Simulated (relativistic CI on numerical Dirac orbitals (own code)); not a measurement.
**Electric-dipole lines of Bh LXXIII**

These numbers are calculated, not measured: Dirac-Coulomb-Breit CI, orbitals from a KLI potential per configuration, a model potential for QED, unscaled Slater integrals (own radial code, finite nucleus).

Configuration list (outside the closed core [Ar] 3d10): 4s²4p⁵, 4s²4p⁴4d, 4s4p⁶, 4s²4p⁴4f, 4s4p⁵4d, 4s4p⁵4f, 4s²4p³4d4f, 4s4p⁴4d², 4p⁶4d, 4p⁶4f, 4s4p⁴4f², 4s²4p⁴5s, 4p⁵4d4f, 4s²4p³4f5s, 4s²4p⁴5p, 4s4p⁴4d5s, 4p⁶5s, 4s²4p⁴5d, 4s4p⁵5s, 4s²4p⁴5f, 4s²4p⁴5g, 4s4p⁵5p, 4p⁵4f5s, 4s4p⁵5d, 4s²4p⁴6s, 4s4p⁵5f, 4s²4p⁴6p, 4s²4p³4d², 4s²4p²4d³, 4s²4p²4d²4f, 4s4p³4d³, 4s4p³4d²4f, 4s²4p²4d²5s, 4p⁵4d², 4p⁴4d³, 4p⁴4d²4f, 4p⁴4d²5s, 4p⁵4d5s, 4p⁴4d4f5s, 4p⁴4d5s², 4s²4p³5s², 4s²4p²4d5s², 4s²4p²4f5s², 4s4p³4d5s², 4s4p³4f5s². Double excitations out of closed p, d and f shells are left out; levels of such configurations are missing from the list, as are those of other unlisted configurations, and high levels can miss mixing partners. These lack a partner that the ground configuration has and come out too high: 4s²4p⁴5p, 4s²4p⁴5d, 4s4p⁵5s, 4s²4p⁴5f, 4s²4p⁴5g.

```csv
λ vac (Å),Lower,Upper,A (s⁻¹),log gf,S velocity/length
11.849,4s²4p⁴4d ²D5/2 [12],4s²4p³4d² ²F°7/2 [288],1.67e+13,0.45,1.02
11.906,4s²4p³4d² ²G°7/2 [16],4s²4p²4d³ ²F5/2 [364],3.90e+13,0.70,0.95
11.946,4s²4p⁴4d ²F7/2 [5],4s²4p²4d²4f ⁴G°5/2 [186],1.59e+13,0.31,1.01
11.948,4s²4p⁴4d ²D3/2 [2],4s²4p³4d² ⁴P°1/2 [182],3.65e+13,0.19,1.01
11.994,4s²4p⁴4d ²D3/2 [6],4s²4p³4d² ²D°3/2 [191],4.67e+13,0.61,1.01
12.014,4s²4p⁴4d ⁴D5/2 [3],4s²4p³4d² ⁴D°3/2 [184],2.70e+13,0.37,1.00
12.023,4s²4p⁴4d ²F7/2 [5],4s²4p³4d² ²F°7/2 [185],3.81e+13,0.82,1.01
12.029,4s²4p⁴4d ⁴F9/2 [8],4s²4p³4d² ⁴D°7/2 [237],3.38e+13,0.77,0.99
12.036,4s²4p⁴4d ²F7/2 [5],4s²4p³4d² ²D°5/2 [183],1.95e+13,0.41,0.99
12.063,4s²4p⁴4d ²F7/2 [7],4s²4p³4d² ⁴P°5/2 [232],3.52e+13,0.66,1.00
12.075,4s²4p⁴4d ⁴D5/2 [3],4s²4p³4d² ²D°5/2 [180],1.42e+13,0.27,1.00
12.089,4s²4p⁵ ²P°3/2 [1],4s²4p⁴4d ²P1/2 [77],3.48e+13,0.18,1.01
12.089,4s²4p⁴4d ⁴F9/2 [8],4s²4p³4d² ²G°9/2 [231],1.52e+13,0.52,1.01
12.107,4s²4p⁴4d ²D5/2 [10],4s²4p³4d² ²F°7/2 [256],2.38e+13,0.62,1.02
12.112,4s²4p⁴4d ²D5/2 [10],4s²4p³4d² ²F°5/2 [253],2.45e+13,0.51,1.01
12.131,4s²4p⁴4d ⁴F9/2 [8],4s²4p³4d² ⁴G°11/2 [229],2.59e+13,0.84,1.02
12.137,4s²4p⁴4d ²F7/2 [7],4s²4p³4d² ⁴F°7/2 [228],1.88e+13,0.52,1.01
12.139,4s²4p⁴4d ²F7/2 [7],4s²4p³4d² ²G°9/2 [227],1.92e+13,0.63,1.02
12.145,4s²4p⁵ ²P°3/2 [1],4s²4p⁴4d ²P3/2 [75],1.56e+13,0.14,1.01
12.193,4s²4p⁵ ²P°3/2 [1],4s²4p⁴4d ²D5/2 [73],1.25e+13,0.22,1.01
12.246,4s²4p³4d² ²G°7/2 [16],4s²4p²4d³ ²G7/2 [342],2.69e+13,0.68,0.99
13.202,4s²4p³4d² ²G°7/2 [16],4s4p⁴4d² ²G7/2 [305],1.72e+13,0.56,0.98
25.980,4s²4p⁴4d ²F7/2 [5],4s²4p⁴4f ²G°9/2 [38],5.02e+12,0.71,1.01
26.021,4s²4p³4d² ²G°7/2 [16],4s²4p³4d4f ²H9/2 [82],4.36e+12,0.65,0.93
26.413,4s²4p⁴4d ⁴D5/2 [3],4s²4p⁴4f ⁴F°7/2 [37],3.14e+12,0.42,1.01
27.762,4s²4p⁵ ²P°3/2 [1],4s²4p⁴4d ²D5/2 [12],3.80e+12,0.42,1.03
27.996,4s²4p⁴4d ⁴F9/2 [8],4s²4p³4d² ⁴F°9/2 [49],1.88e+12,0.34,1.00
28.124,4s²4p⁵ ²P°3/2 [1],4s²4p⁴4d ²P3/2 [11],2.62e+12,0.09,1.01
28.582,4s²4p⁴4d ²D5/2 [12],4s²4p³4d² ²F°7/2 [54],4.63e+12,0.66,1.01
28.863,4s²4p⁴4d ⁴F9/2 [8],4s²4p³4d² ⁴G°11/2 [46],1.61e+12,0.38,1.01
```

Terms are leading LS components. Brackets give the number of a level in order of energy, since labels repeat. The list gives strong lines, with weight on those to low levels, among the lowest 400 of 9441 levels, so that lines to higher ones, which can be the strongest, are missing. Levels whose partners in the same complex of configurations lie outside the list can be far off, and so can their lines. Rates are taken at the computed energies, electric ones in the length gauge. A velocity-to-length ratio far from 1 marks an uncertain rate.

At this charge energies of transitions that change n are usually good to better than 1 %, and those within a shell (Δn = 0) to a few per cent.

LS names give the leading component of a level, which can be under half, so a name can repeat, a term be missing and a line seem to break the LS rules.

Timing: the run behind this needed 15 s on one thread of AMD EPYC 7B13 (Zen 3). The host was shared with other jobs.
